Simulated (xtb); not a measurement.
xtb input (GFN2-xTB):

```bash
xtb mol.xyz --gfn 2 --sp --chrg 1 --uhf 0
```
mol.xyz:
```
4

F     -1.55803598    -1.01360056    -0.02059180
C     -0.85470957     0.02550051    -0.01885510
F     -1.49425997     1.10466670    -0.04674259
Br     0.93139774    -0.02778852     0.02054686
```

Output:

```
-----------------------------------------------------------
     |                   =====================                   |
     |                           x T B                           |
     |                   =====================                   |
     |                         S. Grimme                         |
     |          Mulliken Center for Theoretical Chemistry        |
     |                    University of Bonn                     |
      -----------------------------------------------------------

   xtb is free software: you can redistribute it and/or modify it under
   the terms of the GNU Lesser General Public License as published by
   the Free Software Foundation, either version 3 of the License, or
   (at your option) any later version.

   xtb is distributed in the hope that it will be useful,
   but WITHOUT ANY WARRANTY; without even the implied warranty of
   MERCHANTABILITY or FITNESS FOR A PARTICULAR PURPOSE.  See the
   GNU Lesser General Public License for more details.

   Cite this work as:
   * C. Bannwarth, E. Caldeweyher, S. Ehlert, A. Hansen, P. Pracht,
     J. Seibert, S. Spicher, S. Grimme, WIREs Comput. Mol. Sci., 2020, 11,
     e01493. DOI: 10.1002/wcms.1493

   for GFN2-xTB:
   * C. Bannwarth, S. Ehlert and S. Grimme., J. Chem. Theory Comput., 2019,
     15, 1652-1671. DOI: 10.1021/acs.jctc.8b01176
   for GFN1-xTB:
   * S. Grimme, C. Bannwarth, P. Shushkov, J. Chem. Theory Comput., 2017,
     13, 1989-2009. DOI: 10.1021/acs.jctc.7b00118
   for GFN0-xTB:
   * P. Pracht, E. Caldeweyher, S. Ehlert, S. Grimme, ChemRxiv, 2019, preprint.
     DOI: 10.26434/chemrxiv.8326202.v1
   for GFN-FF:
   * S. Spicher and S. Grimme, Angew. Chem. Int. Ed., 2020, 59, 15665-15673.
     DOI: 10.1002/anie.202004239

   for ALPB and GBSA implicit solvation:
   * S. Ehlert, M. Stahn, S. Spicher, S. Grimme, J. Chem. Theory Comput.,
     2021, 17, 4250-4261. DOI: 10.1021/acs.jctc.1c00471

   for ddCOSMO and CPCM-X implicit solvation:
   * M. Stahn, S. Ehlert, S. Grimme, J. Phys. Chem. A,
     2023, XX, XXXX-XXXX. DOI: 10.1021/acs.jpca.3c04382

   for DFT-D4:
   * E. Caldeweyher, C. Bannwarth and S. Grimme, J. Chem. Phys., 2017,
     147, 034112. DOI: 10.1063/1.4993215
   * E. Caldeweyher, S. Ehlert, A. Hansen, H. Neugebauer, S. Spicher,
     C. Bannwarth and S. Grimme, J. Chem. Phys., 2019, 150, 154122.
     DOI: 10.1063/1.5090222
   * E. Caldeweyher, J.-M. Mewes, S. Ehlert and S. Grimme, Phys. Chem. Chem. Phys.
     2020, 22, 8499-8512. DOI: 10.1039/D0CP00502A

   for sTDA-xTB:
   * S. Grimme and C. Bannwarth, J. Chem. Phys., 2016, 145, 054103.
     DOI: 10.1063/1.4959605

   in the mass-spec context:
   * V. Asgeirsson, C. Bauer and S. Grimme, Chem. Sci., 2017, 8, 4879.
[...]
        17                         -0.2878937              -7.8340
       ...                                ...                  ...
        21                          0.3447013               9.3798
      -------------------------------------------------------------
                  HL-Gap            0.0974311 Eh            2.6512 eV
             Fermi-level           -0.7066447 Eh          -19.2288 eV

 SCC (total)                   0 d,  0 h,  0 min,  0.004 sec
 SCC setup                      ...        0 min,  0.000 sec (  2.375%)
 Dispersion                     ...        0 min,  0.000 sec (  0.702%)
 classical contributions        ...        0 min,  0.000 sec (  0.437%)
 integral evaluation            ...        0 min,  0.000 sec ( 11.837%)
 iterations                     ...        0 min,  0.002 sec ( 57.238%)
 molecular gradient             ...        0 min,  0.001 sec ( 23.547%)
 printout                       ...        0 min,  0.000 sec (  3.579%)

         :::::::::::::::::::::::::::::::::::::::::::::::::::::
         ::                     SUMMARY                     ::
         :::::::::::::::::::::::::::::::::::::::::::::::::::::
         :: total energy             -15.083608475780 Eh    ::
         :: gradient norm              0.008779661619 Eh/a0 ::
         :: HOMO-LUMO gap              2.651234507485 eV    ::
         ::.................................................::
         :: SCC energy               -15.142894255806 Eh    ::
         :: -> isotropic ES            0.175269213986 Eh    ::
         :: -> anisotropic ES          0.010326888663 Eh    ::
         :: -> anisotropic XC         -0.007864927884 Eh    ::
         :: -> dispersion             -0.001526814826 Eh    ::
         :: repulsion energy           0.059285780026 Eh    ::
         :: add. restraining           0.000000000000 Eh    ::
         :: total charge               1.000000000000 e     ::
         :::::::::::::::::::::::::::::::::::::::::::::::::::::

           -------------------------------------------------
          |                Property Printout                |
           -------------------------------------------------

    * Orbital Energies and Occupations

         #    Occupation            Energy/Eh            Energy/eV
      -------------------------------------------------------------
         1        2.0000           -1.2118896             -32.9772
         2        2.0000           -1.2028935             -32.7324
         3        2.0000           -1.1455424             -31.1718
         4        2.0000           -0.9760387             -26.5594
         5        2.0000           -0.9447919             -25.7091
         6        2.0000           -0.9367976             -25.4916
         7        2.0000           -0.9259172             -25.1955
         8        2.0000           -0.8659498             -23.5637
         9        2.0000           -0.8579012             -23.3447
        10        2.0000           -0.8342148             -22.7001
        11        2.0000           -0.7799622             -21.2239
        12        2.0000           -0.7553603             -20.5544 (HOMO)
Note: The following floating-point exceptions are signalling: IEEE_DENORMAL
normal termination of xtb
        13                         -0.6579292             -17.9032 (LUMO)
        14                         -0.5169024             -14.0656
        15                         -0.2983978              -8.1198
        16                         -0.2880752              -7.8389
        17                         -0.2878937              -7.8340
        18                         -0.2386838              -6.4949
        19                         -0.0578799              -1.5750
        20                          0.0648192               1.7638
        21                          0.3447013               9.3798
      -------------------------------------------------------------
                  HL-Gap            0.0974311 Eh            2.6512 eV
             Fermi-level           -0.7066447 Eh          -19.2288 eV

     #   Z          covCN         q      C6AA      α(0)
     1   9 F        0.863     0.072     8.770     3.499
     2   6 C        2.491     0.463    19.430     7.199
     3   9 F        0.863     0.072     8.770     3.499
     4  35 Br       1.066     0.393   174.561    21.303

 Mol. C6AA /au·bohr⁶  :        545.203362
 Mol. C8AA /au·bohr⁸  :      23211.881702
 Mol. α(0) /au        :         35.499147

Wiberg/Mayer (AO) data.
largest (>0.10) Wiberg bond orders for each atom

 ---------------------------------------------------------------------------
     #   Z sym  total        # sym  WBO       # sym  WBO       # sym  WBO
 ---------------------------------------------------------------------------
     1   9 F    1.513 --     2 C    1.245     4 Br   0.157     3 F    0.111
     2   6 C    3.895 --     4 Br   1.406     1 F    1.245     3 F    1.245
     3   9 F    1.513 --     2 C    1.245     4 Br   0.157     1 F    0.111
     4  35 Br   1.720 --     2 C    1.406     1 F    0.157     3 F    0.157
 ---------------------------------------------------------------------------

Topologies differ in total number of bonds
Writing topology from bond orders to xtbtopo.mol

molecular dipole:
                 x           y           z       tot (Debye)
 q only:       -0.472       0.014      -0.010
   full:       -0.563       0.017      -0.012       1.431
molecular quadrupole (traceless):
                xx          xy          yy          xz          yz          zz
 q only:        3.332      -0.136      -1.233       0.120      -0.014      -2.100
  q+dip:        2.249      -0.125      -1.911       0.058       0.018      -0.338
   full:        2.528      -0.157      -2.718       0.053       0.034       0.190

           -------------------------------------------------
          | TOTAL ENERGY              -15.083608475780 Eh   |
          | GRADIENT NORM               0.008779661619 Eh/α |
          | HOMO-LUMO GAP               2.651234507485 eV   |
           -------------------------------------------------

------------------------------------------------------------------------
------------------------------------------------------------------------
 total:
 SCF:
```
